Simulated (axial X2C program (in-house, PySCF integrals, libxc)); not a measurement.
Spin–orbit effects along a row: molecules with Na (ions), PBE0

Calculated with an in-house relativistic program for diatomic molecules, spin-free (one-electron X2C) or two-component (2c: spin–orbit coupling with atomic mean-field Coulomb and Gaunt terms, which also bring small scalar terms), in Dyall basis sets with cores contracted in-house; open shells are unrestricted.

Basis sets: At dyall-cv3z, Au dyall-cv3z, Ba dyall-cv3z, Bi dyall-cv3z, Cs dyall-cv3z, Na dyall-cv3z, Na dyall-v3z, Pb dyall-cv3z, Pt dyall-v3z, Re dyall-cv3z.

| molecule | spin-free state | Re (Å) | ωe (cm⁻¹) | De (eV) | 2c state | Re 2c (Å) | ωe 2c (cm⁻¹) | De 2c (eV) |
| --- | --- | --- | --- | --- | --- | --- | --- | --- |
| NaCs⁺ | M_S = 1/2, Λ = 0 | 4.483 | 65.3 | 0.41 | Ω = 1/2 | 4.481 | 65.4 | 0.41 |
| NaBa⁺ | M_S = 0, Λ = 0 | 3.802 | 120.6 | 1.28 | Ω = 0 | 3.801 | 120.6 | 1.28 |
| NaRe⁺ | M_S = 5/2, Λ = 0 | 3.186 | 134.1 | 0.71 | Ω = 5/2 | 3.188 | 133.7 | 0.70 |
| NaPt⁺ | M_S = 1, Λ = 2 | 2.916 | 148.0 | 0.50 | Ω = 3 | 2.916 | 150.9 | 0.68 |
| NaAu⁺ | M_S = 1/2, Λ = 0 | 2.971 | 123.8 | 0.43 | Ω = 1/2 | 2.968 | 125.2 | 0.44 |
| NaPb⁺ | M_S = 1, Λ = 1 | 3.400 | 106.3 | 0.69 | Ω = 0 | 3.322 | 111.6 | 0.57 |
| NaBi⁺ | ? | ? | ? | ? | ? | ? | ? | ? |
| NaAt⁺ | M_S = 1/2, Λ = 1 | 3.148 | 136.8 | 0.50 | Ω = 3/2 | 3.169 | 135.1 | 0.57 |

(1) Estimate the 2c Re and ωe of NaBi⁺ as the mean of its neighbours in the table.

Fragments in 2c: Cs+ + Na, Ba+ + Na, Re + Na+, Pt + Na+, Au + Na+, Pb + Na+, Bi + Na+, At + Na+. Each entry is the lowest single determinant of a limited PBE0 search at one distance. De goes to single-determinant-based atoms at the same level (for ions the charge split of lowest energy) and is withheld (n/a) where an atom does not fit its ground term or J level. Main or longest-lived isotopes. One determinant is a doubtful description, or other states lie close, for NaRe⁺, NaPt⁺, NaPb⁺, NaBi⁺; these need not be ground states, and all values refer to the states named. With several unpaired electrons the Ω given is that of one determinant, not necessarily of the lowest component. The functionals have no current term, which raises determinants with orbital currents. Where the atoms have a lower orbital projection than the molecule, De at mean-field level may be about a tenth of an eV too small. The lowest determinant changes configuration between the Hamiltonians for NaPb⁺, NaBi⁺, so two states are compared there.

Answers

(1) Re ≈ 3.245 Å, ωe ≈ 123.3 cm⁻¹. The PBE0 runs give the row below, so the estimate misses by -0.078 Å and 8.1 cm⁻¹.

| molecule | spin-free state | Re (Å) | ωe (cm⁻¹) | De (eV) | 2c state | Re 2c (Å) | ωe 2c (cm⁻¹) | De 2c (eV) |
| --- | --- | --- | --- | --- | --- | --- | --- | --- |
| NaBi⁺ | M_S = 3/2, Λ = 0 | 3.349 | 103.5 | 0.39 | Ω = 1/2 | 3.323 | 115.2 | 0.46 |

Run times: 16 timed runs behind this (inputs of 2 atoms) took 4.5 to 21 s of wall time each (median 8 s), on one thread of various Arm Neoverse and Intel Xeon processors (where recorded). Some hosts were shared, so the times are rough.
